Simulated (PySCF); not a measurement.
A core-ionisation job on `F[PH+](Br)Br`.

Method: delta-SCF UKS SCAN, pcX-2 on the ionised atom, pcseg-1 elsewhere, spin-free X2C (PySCF 2.14.0). Geometry: GFN2-xTB. A driver script takes a list of jobs; this job's settings line and coordinates (Å) are shown.

Command:
```bash
OMP_NUM_THREADS=1 python probes_run.py task.json out
```

Input:
```
{"job": {"kind": "xps"}, "charge": 1, "multiplicity": 1}
F     -0.059656     1.229339    -0.933947
P      0.007028     0.066406     0.115873
Br     1.806612    -1.018106    -0.347798
Br    -1.807088    -1.056132    -0.159862
H      0.061728     0.781346     1.308549
```

Output:
```
ground state, core basis on atom 0 (F), 122 functions
  cycle   1  E = -5639.56097676  |g| = 6.86e-01
  cycle   2  E = -5639.17546677  |g| = 1.59e+00
  cycle   3  E = -5639.66338316  |g| = 8.02e-02
  cycle   4  E = -5639.66257141  |g| = 9.57e-02
  cycle   5  E = -5639.66486699  |g| = 1.01e-02
  cycle   6  E = -5639.66488820  |g| = 3.24e-03
  cycle   7  E = -5639.66489898  |g| = 6.68e-04
  cycle   8  E = -5639.66489505  |g| = 1.98e-04
  E(ground) = -5639.97671956 Eh
hole in F 1s of atom 0
  cycle   1  E = -5613.04076495  |g| = 2.59e+00
  cycle   2  E = -5612.47860307  |g| = 2.34e+00
  cycle   3  E = -5613.59184200  |g| = 7.38e-01
  cycle   4  E = -5613.65151916  |g| = 6.88e-01
  cycle   5  E = -5613.95132442  |g| = 4.92e-02
  cycle   6  E = -5613.95251510  |g| = 2.16e-02
  cycle   7  E = -5613.95282584  |g| = 3.81e-03
  cycle   8  E = -5613.95283533  |g| = 1.68e-03
  cycle   9  E = -5613.95283236  |g| = 1.21e-03
  cycle  10  E = -5613.95283589  |g| = 1.82e-04
  E(ion) = -5614.26911254 Eh   <S^2> = 0.7580   hole on atom = 1.000   binding energy = 699.540 eV
ground state, core basis on atom 1 (P), 133 functions
  cycle   1  E = -5639.75082453  |g| = 3.63e-01
  cycle   2  E = -5639.74426275  |g| = 2.36e-01
  cycle   3  E = -5639.74361274  |g| = 2.41e-01
  cycle   4  E = -5639.75316663  |g| = 8.11e-03
  cycle   5  E = -5639.75318017  |g| = 3.12e-03
  cycle   6  E = -5639.75318092  |g| = 1.49e-03
  cycle   7  E = -5639.75318777  |g| = 3.67e-04
  E(ground) = -5640.02899323 Eh
hole in P 1s of atom 1
  cycle   1  E = -5559.18188813  |g| = 4.72e+00
  cycle   2  E = -5556.96452152  |g| = 3.14e+00
  cycle   3  E = -5557.72640191  |g| = 1.80e+00
  cycle   4  E = -5559.97375934  |g| = 7.67e-01
  cycle   5  E = -5560.30300188  |g| = 2.42e-01
  cycle   6  E = -5560.29622828  |g| = 2.68e-01
  cycle   7  E = -5560.32307201  |g| = 3.73e-02
  cycle   8  E = -5560.32387853  |g| = 7.33e-03
  cycle   9  E = -5560.32389975  |g| = 3.17e-03
  cycle  10  E = -5560.32390417  |g| = 2.18e-03
  cycle  11  E = -5560.32390802  |g| = 4.79e-04
  E(ion) = -5560.59889876 Eh   <S^2> = 0.7526   hole on atom = 1.000   binding energy = 2161.403 eV
hole in P 2p of atom 1
  cycle   1  E = -5633.93258533  |g| = 1.40e+00
  cycle   2  E = -5631.91702817  |g| = 2.33e+00
  cycle   3  E = -5633.93555260  |g| = 7.43e-01
  cycle   4  E = -5634.25904277  |g| = 3.44e-01
  cycle   5  E = -5634.30061136  |g| = 2.50e-01
  cycle   6  E = -5634.32193717  |g| = 3.33e-02
  cycle   7  E = -5634.32235275  |g| = 9.32e-03
  cycle   8  E = -5634.32240603  |g| = 2.55e-03
  cycle   9  E = -5634.32241321  |g| = 1.10e-03
  cycle  10  E = -5634.32241483  |g| = 5.45e-04
  cycle  11  E = -5634.32241563  |g| = 4.57e-04
  E(ion) = -5634.60634325 Eh   <S^2> = 0.7547   hole on atom = 1.002   binding energy = 147.558 eV
  2p3/2 = 147.330 eV   2p1/2 = 148.224 eV
```

Cycles run on a coarse grid; E(ground) and E(ion) are re-evaluated on a finer one, so they differ from the last cycle. For a 2p shell the printed binding energy is that of one 2p hole without spin–orbit coupling; the 2p3/2 and 2p1/2 values follow from a further step that adds the ground-state splitting of the three 2p orbitals and a mean-field spin–orbit operator, and the shell mean corrects the one hole to the average of the three. The program numbers atoms from 0.

Q: How does the 1s binding energy of P2 follow from the two total energies?

A: E(ion) − E(ground) = -5560.59889876 − (-5640.02899323) = 79.430094 Eh, times 27.211386 eV gives 2161.40 eV.

In short: F1s of F1 699.54 eV; P1s of P2 2161.40 eV; P2p of P2 147.63 eV (mean of the 2p shell).

Isolated species at its GFN2-xTB geometry, gas phase.

Q: Estimate the wall time. Hardware: Arm Neoverse N1, one thread, shared host. And the peak memory of the process?

A: About 15 s, with 0.39 GiB resident at the peak, the Python interpreter and its libraries included.
Labels such as C1 count atoms from 1, the log's own numbers from 0.
